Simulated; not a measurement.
Reactions of C2H8GeO, SMILES `[CH3][GeH2][CH2]O`.

Isolated molecules relaxed with PBE0-D4/def2-TZVP; ΔE leaves out vibrations. CCSD(T)/CBS adds triple-zeta CCSD(T) − MP2 to the extrapolated MP2 energy (def2 sets, frozen cores). This one scheme is used for every species. No spin–orbit coupling; open shells (•) take unrestricted orbitals. def2 core potentials past Kr. For Ge, Te, V outer-core shells are correlated without core-valence functions, which leaves a few kJ/mol of doubt a bond. Scalar relativity is left out up to krypton. One conformer a species, not always the lowest.

```json
{"reaction": "`[CH3][GeH2][CH2]O` + NH₃ → `[CH3][GeH2][CH2]N` + H₂O", "MP2/CBS(def2) (kJ/mol)": "-26", "CCSD(T)/CBS(def2) (kJ/mol)": "-22"}
{"reaction": "`[CH3][GeH2][CH2]O` + H₂Te → `[CH3][GeH2][TeH]` + CH₃OH", "MP2/CBS(def2) (kJ/mol)": "-108", "CCSD(T)/CBS(def2) (kJ/mol)": "-99"}
{"reaction": "`[CH3][GeH2][CH2]O` → `C[CH](O)[GeH3]`", "MP2/CBS(def2) (kJ/mol)": "20", "CCSD(T)/CBS(def2) (kJ/mol)": "18"}
{"reaction": "`[CH3][GeH2][CH2]O` → `[CH2]O`• + `[CH3][GeH2]`•", "MP2/CBS(def2) (kJ/mol)": "326", "CCSD(T)/CBS(def2) (kJ/mol)": "313"}
{"reaction": "`[CH3][GeH2][CH2]O` + SiH₄ → `O[CH2][GeH2][SiH3]` + CH₄", "MP2/CBS(def2) (kJ/mol)": "-32", "CCSD(T)/CBS(def2) (kJ/mol)": "-35"}
{"reaction": "`[CH3][GeH2][CH2]O` + HCl → `[CH3][GeH2][Cl]` + CH₃OH", "MP2/CBS(def2) (kJ/mol)": "-109", "CCSD(T)/CBS(def2) (kJ/mol)": "-105"}
{"reaction": "`[CH3][GeH2][CH2]O` + `OBS` → `OBSCO` + `[CH3][GeH3]`", "MP2/CBS(def2) (kJ/mol)": "7", "CCSD(T)/CBS(def2) (kJ/mol)": "8"}
{"reaction": "`[CH3][GeH2][CH2]O` + `[NH2][V](=[O])([OH])[Cl]` → `[NH2][GeH2][CH2]O` + `[CH3][V](=[O])([OH])[Cl]`", "MP2/CBS(def2) (kJ/mol)": "82", "CCSD(T)/CBS(def2) (kJ/mol)": "63"}
```

Largest T1 diagnostic: 0.033, for `[NH2][V](=[O])([OH])[Cl]`, so its coupled-cluster energy is less sure.

Wall-clock times of runs on species here (2 to 13 atoms): PBE0-D4/def2-TZVP relaxation (21 runs), 0.65 to 40 s each; PBE0-D4/def2-TZVP vibrational analysis (17 runs), 0.8 s to 2.2 min each. They ran on 2 to 4 threads of various AMD EPYC, Arm Neoverse and Intel Xeon processors (where recorded). Some hosts were shared, and the program was a development build.
